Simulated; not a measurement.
**What each rung costs, and what it gives**

Saddle point of CH$_{5}$ClFSi (charge -1), singlet ([CH₅FSi ([F][CH2][SiH3]) + Cl]⁻ → [CH₅ClFSi ([F][SiH3][CH2][Cl])]⁻; bonds formed: F1–Si3, C2–Cl4; bonds broken: F1–C2), PBE0-D4/def2-TZVPD structure:

F1  (-1.315, -1.268, 0.382)
C2  (-0.725, 0.280, -0.402)
Si3  (0.749, -0.401, 0.485)
Cl4  (0.050, 2.261, -1.401)
H5  (-0.985, -0.039, -1.397)
H6  (-1.453, 0.896, 0.099)
H7  (1.172, -1.722, -0.059)
H8  (0.540, -0.470, 1.960)
H9  (1.967, 0.462, 0.333)
(Å)

Barriers are electronic and count from the start structure reached by relaxing down the imaginary mode.

Computed with an electronic-structure code (basis: as named in each row); correlated methods freeze the cores. B3LYP uses VWN-RPA correlation. Extrapolation: Hartree–Fock as exp(−7.88 √X), correlation as X^−2.97.

Times are rough, for one single point on 4 threads of a shared host (Intel Xeon).

The estimate by CCSD(T) at an estimated basis limit (MP2 extrapolated from triple and quadruple zeta, plus CCSD(T) − MP2 in triple zeta) is 22.59 kcal/mol.

| method | basis | time (s) | barrier (kcal/mol) | method less estimate |
| --- | --- | --- | --- | --- |
| HF | STO-3G | under 1 | 85.68 | 63.09 |
| PBE-D4 | STO-3G | under 1 | 41.70 | 19.10 |
| SPW92 | def2-SVP | under 1 | 23.08 | 0.49 |
| PBE-D4 | def2-SVP | 1 | 20.92 | -1.67 |
| B3LYP-D4 | 6-31G | 1 | 18.57 | -4.02 |
| PBE0-D4 | def2-SVP | 2 | 26.49 | 3.89 |
| SPW92 | def2-TZVPPD | 2 | 18.74 | -3.85 |
| PBE-D4 | def2-TZVPPD | 4 | 16.84 | -5.75 |
| CCSD(T) | def2-SVP | 4 | 27.94 | 5.35 |
| BLYP-D4 | def2-TZVPPD | 4 | 14.28 | -8.31 |
| wB97M-V | def2-SVP | 6 | 27.57 | 4.97 |
| PBE0-D4 | def2-TZVPPD | 6 | 22.57 | -0.02 |
| B3LYP-D4 | def2-TZVPPD | 6 | 19.17 | -3.43 |
| r2SCAN-D4 | def2-TZVPPD | 6 | 18.30 | -4.29 |
| BHLYP-D4 | def2-TZVPPD | 7 | 24.23 | 1.64 |
| CAM-B3LYP-D4 | def2-TZVPPD | 7 | 21.93 | -0.66 |
| RPA on PBE | def2-TZVPPD | 8 | 19.76 | -2.84 |
| r2SCAN0-D4 | def2-TZVPPD | 8 | 23.05 | 0.45 |
| PBE-QIDH | def2-TZVPPD | 9 | 24.50 | 1.91 |
| B2PLYP | def2-TZVPPD | 10 | 19.76 | -2.83 |
| B97M-V | def2-TZVPPD | 12 | 20.03 | -2.57 |
| wB97X-V | def2-TZVPPD | 13 | 23.72 | 1.12 |
| wB97M-V | def2-TZVPPD | 13 | 22.81 | 0.22 |
| MP2 | def2-QZVPPD | 39 | 23.28 | 0.69 |
| CCSD(T) | def2-TZVPPD | 170 | 22.35 | -0.25 |

All methods are single points on the PBE0-D4 structures.

The T1 diagnostic stays at or below 0.018.

Labels in which every atom is bracketed show which atoms are joined, not bond orders.
